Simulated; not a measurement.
C₆H₁₈MoN₄⁻, that is MoN(NMe2)3 with one electron more. Charge -1, multiplicity 2. Geometry PBE-D4/def2-SVP, that of the neutral singlet; atoms count from 1.

```tsv
atom	x (Å)	y (Å)	z (Å)
Mo1	-0.236	-0.654	0.130
N2	-0.790	-2.182	0.435
N3	-1.857	0.469	-0.079
C4	-1.754	1.893	-0.368
C5	-3.243	0.039	0.024
H6	-2.255	2.155	-1.330
H7	-0.695	2.218	-0.449
H8	-2.229	2.511	0.432
H9	-3.296	-1.043	0.241
H10	-3.777	0.589	0.837
H11	-3.800	0.238	-0.923
N12	0.832	-0.794	-1.537
C13	1.487	0.373	-2.110
C14	1.070	-1.990	-2.331
H15	2.593	0.233	-2.176
H16	1.307	1.284	-1.500
H17	1.117	0.587	-3.142
H18	0.565	-2.862	-1.876
H19	0.690	-1.866	-3.374
H20	2.162	-2.214	-2.408
N21	0.854	-0.154	1.711
C22	1.109	-0.963	2.894
C23	1.511	1.143	1.792
H24	2.203	-1.145	3.031
H25	0.599	-1.940	2.810
H26	0.746	-0.452	3.818
H27	1.310	1.760	0.890
H28	1.160	1.727	2.677
H29	2.619	1.039	1.882
```

In the def2 sets Mo takes a core potential; there is no spin–orbit coupling. Single mean-field runs in def2-TZVP are fitted with def2-universal-jkfit. The highest occupied level of the charge -1 doublet lies above zero (up to 1.95 eV). By energy differences it is unbound by 0.54 eV (vertical, against the charge 0 singlet, at PBE0-D4/def2-TZVP) and held by the finite basis.

(1) Estimate the Mulliken populations from the PBE0/def2-TZVP orbitals of the program.

(2) Where does the spin sit?

(3) And the Mayer bond orders between heavy atoms (over 0.3)?

## Answers

(1) 
```
atom  charge (e)  spin (α − β)  d electrons
 Mo1        0.90          0.83         4.10
  N2       -0.69          0.02            –
  N3       -0.45          0.02            –
  C4       -0.20         -0.03            –
  C5       -0.25         -0.01            –
  H6        0.06          0.03            –
  H7        0.09          0.00            –
  H8        0.08          0.00            –
  H9        0.16          0.00            –
 H10        0.07          0.00            –
 H11        0.06          0.01            –
 N12       -0.42          0.07            –
 C13       -0.23         -0.02            –
 C14       -0.25         -0.02            –
 H15        0.07          0.02            –
 H16        0.09          0.00            –
 H17        0.07          0.01            –
 H18        0.15          0.00            –
 H19        0.06          0.01            –
 H20        0.06          0.01            –
 N21       -0.45          0.02            –
 C22       -0.25         -0.01            –
 C23       -0.21         -0.03            –
 H24        0.06          0.01            –
 H25        0.16          0.00            –
 H26        0.07          0.00            –
 H27        0.09          0.00            –
 H28        0.08          0.00            –
 H29        0.06          0.03            –
```
Mulliken values depend strongly on the basis.

(2) Summed by element: Mo 0.83, N 0.14, C -0.13, H 0.16, of 1 unpaired in all. Largest on single atoms: Mo1 0.83, N12 0.07, C4 -0.03.

(3) Mo1–N2 2.81 (1.65 Å); Mo1–N3 0.84 (1.98 Å); Mo1–N12 0.74 (1.98 Å); Mo1–N21 0.84 (1.98 Å); N3–C4 0.98 (1.46 Å); N3–C5 1.01 (1.45 Å); N12–C13 1.02 (1.46 Å); N12–C14 1.02 (1.46 Å); N21–C22 1.01 (1.46 Å); N21–C23 0.98 (1.46 Å).
